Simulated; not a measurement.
Family: Ge29H36 with surface Ge-H replaced by Ge-F. Gas-phase values, no solvent. Each species was relaxed from one start; no search for lower structures was made at this level. All members: neutral, multiplicity 1. Level: PBE-D3(BJ)/def2-SVP.  Orbital energies are measured against the vacuum level.

```json
[
 {"species": "Ge29H36 nanodot", "k (number of F groups)": "0", "LUMO (eV)": "-2.03"},
 {"species": "Ge29H35(F)1 nanodot, groups spread as far apart as possible", "k (number of F groups)": "1", "LUMO (eV)": "-2.34"},
 {"species": "Ge29H34(F)2 nanodot, groups spread as far apart as possible", "k (number of F groups)": "2", "LUMO (eV)": "-2.53"},
 {"species": "Ge29H32(F)4 nanodot, groups spread as far apart as possible", "k (number of F groups)": "4", "LUMO (eV)": "-2.70"},
 {"species": "Ge29H30(F)6 nanodot, groups spread as far apart as possible", "k (number of F groups)": "6", "LUMO (eV)": "withheld"},
 {"species": "Ge29H27(F)9 nanodot, groups spread as far apart as possible", "k (number of F groups)": "9", "LUMO (eV)": "-3.45"},
 {"species": "Ge29H24(F)12 nanodot, groups spread as far apart as possible", "k (number of F groups)": "12", "LUMO (eV)": "-3.91"}
]
```

Task: Fit LUMO = a + b·x to the 6 complete rows by least squares, with x = k, the number of F groups. Give a, b and the rms residual, and predict the withheld value.

Result: Means of the 6 rows: x̄ = 4.6667, ȳ = -2.8267 eV. Σ(x − x̄)² = 115.33 and Σ(x − x̄)(y − ȳ) = -17.023, so b = -0.148 and a = ȳ − b·x̄ = -2.136 eV. The rms residual is 0.065 eV. At x = 6 the line gives -3.02 eV. The run for Ge29H30(F)6 nanodot, groups spread as far apart as possible gave -2.97 eV, so the line is off by 0.05 eV, within twice the rms residual.

Codes: unnamed code.
